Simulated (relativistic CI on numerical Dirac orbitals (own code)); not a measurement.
# Calculated levels, Ra64+

Calculated at this level of theory: Dirac-Coulomb-Breit CI, orbitals from a KLI potential per configuration, QED by a radiative potential, unscaled Slater integrals (own radial code, finite nucleus).

Configuration list (outside the closed core [Ne]): 3s²3p⁶3d⁶, 3s²3p⁵3d⁷, 3s²3p⁴3d⁸, 3s3p⁶3d⁷, 3p⁶3d⁸, 3s3p⁵3d⁸, 3s²3p⁶3d⁵4s, 3s²3p⁶3d⁵4p, 3s²3p⁴3d⁷4s, 3s²3p⁶3d⁵4d, 3s²3p⁵3d⁶4s, 3s²3p⁶3d⁵4f, 3s²3p⁶3d⁴4s², 3s3p⁶3d⁶4s, 3p⁶3d⁷4s, 3s²3p⁶3d⁵5s. Levels of other configurations are missing.

```csv
No.,Configuration,Term,J,E (10³ cm⁻¹),%,Next component (%),Lifetime (s)
41,3s²3p⁵3d⁷,³F°,4,4980.8,41,21 ⁵D°,3.13e-13
42,3s²3p⁵3d⁷,³D°,3,4990.0,50,15 ¹F°,9.14e-13
43,3s²3p⁵3d⁷,³D°,3,5109.3,40,17 ¹F°,2.33e-13
44,3s²3p⁵3d⁷,¹P°,1,5120.6,29,26 ³D°,5.19e-13
45,3s²3p⁶3d⁶,³P,0,5232.6,62,22 ¹S,6.21e-09
46,3s²3p⁵3d⁷,³P°,1,5245.4,34,27 ¹P°,2.33e-13
47,3s²3p⁵3d⁷,⁵G°,5,5808.9,61,15 ⁵F°,4.86e-12
48,3s²3p⁵3d⁷,³H°,6,5856.5,39,33 ⁵G°,5.33e-12
49,3s²3p⁵3d⁷,⁵F°,4,5905.9,30,18 ³G°,2.15e-12
50,3s²3p⁵3d⁷,⁵D°,3,5951.1,21,19 ³F°,2.00e-12
51,3s²3p⁵3d⁷,³D°,2,5951.7,39,21 ⁵D°,1.44e-12
52,3s²3p⁵3d⁷,⁵D°,4,5982.8,43,29 ³G°,1.87e-12
53,3s²3p⁵3d⁷,³P°,1,5989.3,57,20 ⁵D°,1.40e-12
54,3s²3p⁵3d⁷,³I°,7,6000.8,100,,6.09e-12
55,3s²3p⁵3d⁷,⁵S°,2,6040.2,25,22 ³F°,1.59e-12
56,3s²3p⁵3d⁷,³F°,4,6069.4,32,16 ⁵F°,6.06e-13
57,3s²3p⁵3d⁷,³H°,5,6077.6,43,35 ³G°,6.91e-13
58,3s²3p⁵3d⁷,⁵D°,3,6102.4,23,23 ³D°,4.51e-13
59,3s²3p⁵3d⁷,³D°,3,6111.9,37,30 ³F°,1.22e-12
60,3s²3p⁵3d⁷,³G°,5,6125.1,49,32 ¹H°,1.45e-12
61,3s²3p⁵3d⁷,¹G°,4,6135.8,44,29 ³G°,1.55e-12
62,3s²3p⁵3d⁷,³H°,6,6156.0,63,33 ¹I°,4.88e-13
63,3s²3p⁵3d⁷,³F°,2,6199.4,39,19 ³D°,4.20e-13
64,3s²3p⁵3d⁷,³D°,1,6214.7,52,19 ¹P°,4.34e-13
65,3s²3p⁵3d⁷,³D°,2,6297.0,46,17 ³F°,8.06e-13
66,3s²3p⁵3d⁷,³P°,0,6312.2,55,43 ⁵D°,2.50e-13
67,3s²3p⁵3d⁷,³G°,3,6332.5,28,21 ³D°,3.37e-13
68,3s²3p⁵3d⁷,⁵D°,2,6341.1,25,21 ³P°,2.67e-13
69,3s²3p⁵3d⁷,³F°,3,6364.9,37,21 ³G°,2.70e-13
70,3s²3p⁵3d⁷,³G°,5,6390.4,44,30 ¹H°,2.38e-13
```

Energies count from the lowest computed level; ° marks odd parity; lifetimes are radiative, by E1, M1, E2, M2 decay to levels of this space only.

The mean weight of the leading LS term, summed over parents, in these 30 levels is 43 %, and that of the leading jj configuration (from the same eigenvectors) 98 %, so jj coupling describes them better and the LS labels are nominal.

At this charge energies of transitions that change n are usually good to better than 1 %, and those within a shell (Δn = 0) to a few per cent.

LS names give the leading component of a level, which can be under half, so a name can repeat, a term be missing and a line seem to break the LS rules.

Cost: the calculation behind this took 2.3 s of wall time on one thread (processor not recorded).
